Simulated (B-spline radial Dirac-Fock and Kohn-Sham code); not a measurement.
## Magnetic form factor of the 4f shell of Pa³²⁺

System: the Pa³²⁺ ion in the configuration [Kr] 4d10 4f13.

The run's input, task.json:

```json
{"items": [{
  "Z": 91,
  "q": 32,
  "cfg": [[1, 0, 2], [2, 0, 2], [2, 1, 6], [3, 0, 2], [3, 1, 6], [3, 2, 10], [4, 0, 2], [4, 1, 6], [4, 2, 10], [4, 3, 13]],
  "A": 231,
  "rrms": 5.6995,
  "do": ["scatter"],
  "s": [0.0, 0.05, 0.1, 0.15, 0.2, 0.25, 0.3, 0.35, 0.4, 0.45, 0.5, 0.6, 0.7, 0.8, 0.9, 1.0, 1.1, 1.2, 1.4, 1.6, 1.8, 2.0, 2.5, 3.0, 3.5, 4.0, 5.0, 6.0],
  "pz": [0, 0.1, 0.2, 0.3, 0.4, 0.5, 0.6, 0.8, 1.0, 1.2, 1.4, 1.6, 1.8, 2.0, 2.5, 3.0, 4.0, 5.0, 7.0, 10.0, 15.0, 20.0, 30.0, 40.0, 60.0, 100.0],
  "hv_scatter": [2000, 5000, 8047.8, 17479.3, 20000, 100000, 500000, 1000000]
}]}
```

Launch: `python xray_run.py task.json out`

These are calculated numbers from an atomic code on a B-spline grid; the model is configuration-average Dirac-Fock orbitals. ⟨j_K⟩ is the integral of the 4f radial density with the spherical Bessel function j_K(4πsr), s = sin θ/λ.

Hund's rules give S = 1/2, L = 3, J = 7/2 for 4f13, so g = 1.143, and the dipole approximation is F = ⟨j0⟩ + C₂⟨j2⟩ with C₂ = (2 − g)/g = 0.750.

```
s (Å⁻¹)    ⟨j0⟩    ⟨j2⟩    ⟨j4⟩    ⟨j6⟩  F (dipole)
      0  1.0000  0.0000  0.0000  0.0000      1.0000
   0.05  0.9975  0.0010  0.0000  0.0000      0.9983
    0.1  0.9901  0.0039  0.0000  0.0000      0.9931
   0.15  0.9779  0.0088  0.0000  0.0000      0.9845
    0.2  0.9611  0.0154  0.0001  0.0000      0.9727
   0.25  0.9399  0.0237  0.0002  0.0000      0.9577
    0.3  0.9146  0.0335  0.0005  0.0000      0.9397
   0.35  0.8855  0.0446  0.0009  0.0000      0.9190
    0.4  0.8532  0.0568  0.0014  0.0000      0.8957
   0.45  0.8179  0.0697  0.0022  0.0000      0.8702
    0.5  0.7802  0.0833  0.0033  0.0001      0.8427
    0.6  0.6992  0.1113  0.0064  0.0002      0.7827
    0.7  0.6140  0.1388  0.0109  0.0006      0.7181
    0.8  0.5280  0.1641  0.0168  0.0011      0.6511
    0.9  0.4443  0.1860  0.0243  0.0020      0.5838
      1  0.3652  0.2034  0.0329  0.0034      0.5178
    1.1  0.2926  0.2159  0.0425  0.0053      0.4546
    1.2  0.2277  0.2234  0.0527  0.0077      0.3953
    1.4  0.1228  0.2242  0.0730  0.0144      0.2909
    1.6  0.0498  0.2098  0.0909  0.0231      0.2071
```

Radial moments of the shell: ⟨r²⟩ = 0.1346, ⟨r⁴⟩ = 0.03024, ⟨r⁶⟩ = 0.01028 in powers of bohr.
